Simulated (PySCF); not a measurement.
Species: 1,5-dichloropentane, C₅H₁₀Cl₂.
SMILES with atom numbers: `[Cl:1][CH2:2][CH2:3][CH2:4][CH2:5][CH2:6][Cl:7]` (hydrogens: H8, H9 on C2; H10, H11 on C3; H12, H13 on C4; H14, H15 on C5; H16, H17 on C6)

Structure used (PBE0-D3(BJ)/def2-SVP), in Å, numbered top down from 1:
```
atom  x, y, z in Å
Cl1    2.6125    2.0382   -0.6852
C2     2.1947    0.9904    0.7098
C3     1.0143    0.0910    0.4129
C4    -0.2885    0.8353    0.1685
C5    -1.4529   -0.0903   -0.1452
C6    -2.7676    0.6243   -0.3719
Cl7   -3.3445    1.4622    1.1063
H8     3.0963    0.4076    0.9409
H9     1.9871    1.6622    1.5551
H10    1.2600   -0.5445   -0.4551
H11    0.8987   -0.5918    1.2740
H12   -0.5407    1.4423    1.0544
H13   -0.1458    1.5467   -0.6624
H14   -1.2331   -0.6696   -1.0603
H15   -1.5832   -0.8286    0.6645
H16   -2.6796    1.3932   -1.1529
H17   -3.5621   -0.0766   -0.6605
```

All values: PBE0/pcSseg-1 and wB97X-D/def2-SVPD (PySCF, non-relativistic), on one gas-phase PBE0-D3(BJ)/def2-SVP geometry that isn't relaxed in the solvent. The solvent is an IEF-PCM continuum (van der Waals radii × 1.2). Specific hydrogen bonds and non-electrostatic terms are outside this model.

Gas phase at PBE0/pcSseg-1: HOMO -8.34 eV, LUMO 0.85 eV, dipole 2.30 D.

**Question.** What does the continuum do to the energy, the frontier levels and the dipole at PBE0/pcSseg-1 in benzene and dimethylsulfoxide?

**Answer.** 
| solvent | ε | E(solvent) − E(gas) (kJ/mol) | polarisation term (kJ/mol) | distortion of the solute (kJ/mol) | HOMO (eV) | LUMO (eV) | dipole (D) |
| --- | --- | --- | --- | --- | --- | --- | --- |
| benzene | 2.271 | -9.73 | -10.54 | 0.81 | -8.33 | 0.95 | 2.64 |
| dimethylsulfoxide | 46.83 | -21.12 | -25.11 | 3.99 | -8.35 | 1.02 | 3.08 |

The polarisation term is half the interaction of the solute with the surface charges that it induces; the rest is the cost of distorting the solute's density. The sum is the electrostatic part of solvation alone. From benzene to dimethylsulfoxide the lowering changes by a factor 2.17, Onsager's factor (ε − 1)/(2ε + 1) by 2.11 and ε itself by 20.6.

**Question.** Which radius a makes the point-dipole formula ΔE = −[(ε − 1)/(2ε + 1)]·μ²/a³ give the value in dimethylsulfoxide, with the gas-phase dipole?

**Answer.** μ = 0.906 au and |ΔE| = 0.00804 Eh give a = 1.94 Å; the farthest nucleus lies 3.46 Å from the centroid of the nuclei, so such a sphere wouldn't even hold the nuclei. The formula assumes a rigid point dipole at the centre of a sphere.

**Question.** Give the dipole vector in the frame of the coordinates (D, pointing from negative to positive charge), gas and dimethylsulfoxide.

**Answer.** Gas (0.19, -2.29, -0.10), solvent (0.26, -3.07, -0.14). Its length changes by +34 % and its direction by less than 1°.

**Question.** Which IAO charges (PBE0/pcSseg-1) respond most in benzene (means over atoms taken as equivalent)?

**Answer.** 
| atoms | environment | gas (e) | solvent (e) | change |
| --- | --- | --- | --- | --- |
| Cl1/Cl7 | alkyl chlorine | -0.127 | -0.141 | -0.014 |
| H8/H9/H16/H17 | methylene hydrogen | +0.159 | +0.164 | +0.005 |
| H10/H11/H14/H15 | methylene hydrogen | +0.138 | +0.141 | +0.003 |
| H12/H13 | methylene hydrogen | +0.136 | +0.135 | -0.001 |
| C3/C5 | chain CH2 carbon | -0.249 | -0.250 | -0.001 |
| C2/C6 | sp3 C–Cl carbon | -0.227 | -0.227 | 0.000 |

**Question.** Which Mayer bond orders change most in benzene?

**Answer.** 
```json
{"bond": "Cl1–C2", "length (Å)": "1.794", "gas": "0.977", "solvent": "0.959", "change": "-0.018"}
{"bond": "C6–Cl7", "length (Å)": "1.794", "gas": "0.977", "solvent": "0.959", "change": "-0.018"}
{"bond": "C2–C3", "length (Å)": "1.513", "gas": "1.045", "solvent": "1.047", "change": "+0.002"}
{"bond": "C5–C6", "length (Å)": "1.513", "gas": "1.044", "solvent": "1.046", "change": "+0.002"}
{"bond": "C2–H8", "length (Å)": "1.098", "gas": "0.944", "solvent": "0.942", "change": "-0.002"}
{"bond": "C2–H9", "length (Å)": "1.100", "gas": "0.934", "solvent": "0.933", "change": "-0.001"}
{"bond": "C3–H10", "length (Å)": "1.103", "gas": "0.943", "solvent": "0.942", "change": "-0.001"}
{"bond": "C3–H11", "length (Å)": "1.105", "gas": "0.936", "solvent": "0.935", "change": "-0.001"}
```

**Question.** How do the nuclear quadrupole coupling constants eQVzz/h respond in benzene?

**Answer.** 
| nucleus | Q (barn) | gas (MHz) | solvent (MHz) | η gas | η solvent |
| --- | --- | --- | --- | --- | --- |
| 35Cl at Cl1 | -0.0817 | -74.65 | -72.71 | 0.03 | 0.02 |
| 35Cl at Cl7 | -0.0817 | -74.66 | -72.72 | 0.03 | 0.02 |

Gas phase at wB97X-D/def2-SVPD: HOMO -10.27 eV, LUMO 2.16 eV, dipole 2.32 D.

**Question.** What does the continuum do to the energy, the frontier levels and the dipole at wB97X-D/def2-SVPD in benzene and dimethylsulfoxide?

**Answer.** 
```
          solvent      ε  E(solvent) − E(gas) (kJ/mol)  polarisation term (kJ/mol)  distortion of the solute (kJ/mol)  HOMO (eV)  LUMO (eV)  dipole (D)
          benzene  2.271                        -10.28                      -11.21                               0.93     -10.25       2.25        2.69
dimethylsulfoxide  46.83                        -22.51                      -27.22                               4.71     -10.27       2.26        3.20
```

**Question.** How does the static polarisability (wB97X-D/def2-SVPD, frozen core, with the continuum's full static response) change?

**Answer.** 
```csv
medium,isotropic (au),principal values (au),⟨r²⟩ of the electrons (bohr²)
gas,89.4,"82.8, 83.4, 101.9",2005.3
benzene,101.4,"95.3, 96.2, 112.7",2006.1
dimethylsulfoxide,120.8,"115.4, 118.5, 128.6",2006.8
```

The isotropic value in dimethylsulfoxide is 1.35 times the gas-phase one; no cavity-field correction is applied. ⟨r²⟩ is taken about the centre of nuclear charge.

Note: wB97X-D ran without an empirical dispersion term, which enters the total energy and its gradient alone.

Wall time of the runs with 17 atoms in the input: PBE0/pcSseg-1 NMR shielding (3 runs), 17 to 29 s each; TDDFT wB97X-D/def2-SVPD (3 runs), 46 s to 2.6 min each. They ran on one thread (processor not recorded). Each time covers all that its run computed.
